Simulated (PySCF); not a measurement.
Isomers of C3H14OSi3.

All values: B3LYP/def2-SVPD (PySCF) at PBE0-D3(BJ)/def2-SVP geometries, gas phase, one conformer each. Core orbitals are frozen in the response; Δα² is half the sum of the squared differences of the principal polarisabilities.

Task: Rank by mean static polarisability, highest first.
A. `[CH3:1][CH:2]([CH3:3])[SiH2:4][SiH2:5][O:6][SiH3:7]` with C1–C2–Si4–Si5 56°, C2–Si4–Si5–O6 173°, Si4–Si5–O6–Si7 -178°
B. `[CH3:1][CH2:2][C@H:3]([SiH3:4])[SiH2:5][O:6][SiH3:7]` with C1–C2–C3–Si4 65°, C2–C3–Si5–O6 -167°, C3–Si5–O6–Si7 35°
C. `[CH3:1][CH2:2][Si@@H:3]([CH3:4])[O:5][SiH2:6][SiH3:7]` with C1–C2–Si3–C4 62°, C2–Si3–O5–Si6 -108°, Si3–O5–Si6–Si7 -166°

Result: A (18.80 Å³), C (18.57 Å³), B (17.87 Å³).

All values together:

```csv
SMILES,μ (D),HOMO (eV),LUMO (eV),α (Å³),Δα (Å³),ΔSCF removal energy (eV)
CCC[SiH2][SiH2]O[SiH3],1.29,-7.40,-0.74,18.63,5.65,9.29
CC[Si@@H](C)O[SiH2][SiH3],1.28,-7.60,-0.37,18.57,5.03,9.34
CC(C)[SiH2][SiH2]O[SiH3],1.09,-7.45,-0.71,18.80,6.41,9.26
CC[C@H]([SiH3])[SiH2]O[SiH3],1.14,-7.80,-0.28,17.87,3.71,9.59
CCC[SiH2]O[SiH2][SiH3],1.19,-7.55,-0.53,18.48,4.13,9.33
```

Conformers: `[CH3:1][CH2:2][CH2:3][SiH2:4][SiH2:5][O:6][SiH3:7]` with C1–C2–C3–Si4 179°, C2–C3–Si4–Si5 59°, C3–Si4–Si5–O6 176°, Si4–Si5–O6–Si7 47°; `[CH3:1][CH2:2][Si@@H:3]([CH3:4])[O:5][SiH2:6][SiH3:7]` with C1–C2–Si3–C4 62°, C2–Si3–O5–Si6 -108°, Si3–O5–Si6–Si7 -166°; `[CH3:1][CH:2]([CH3:3])[SiH2:4][SiH2:5][O:6][SiH3:7]` with C1–C2–Si4–Si5 56°, C2–Si4–Si5–O6 173°, Si4–Si5–O6–Si7 -178°; `[CH3:1][CH2:2][C@H:3]([SiH3:4])[SiH2:5][O:6][SiH3:7]` with C1–C2–C3–Si4 65°, C2–C3–Si5–O6 -167°, C3–Si5–O6–Si7 35°; `[CH3:1][CH2:2][CH2:3][SiH2:4][O:5][SiH2:6][SiH3:7]` with C1–C2–C3–Si4 62°, C2–C3–Si4–O5 168°, C3–Si4–O5–Si6 0°, Si4–O5–Si6–Si7 -51°.

Time and hardware: 5 timed runs behind this (TDDFT B3LYP/def2-SVPD; inputs of 21 atoms) took 6.6 to 19 min of wall time each (median 12 min), on one thread of various Arm Neoverse and Intel Xeon processors. The hosts were shared, so the times are rough.
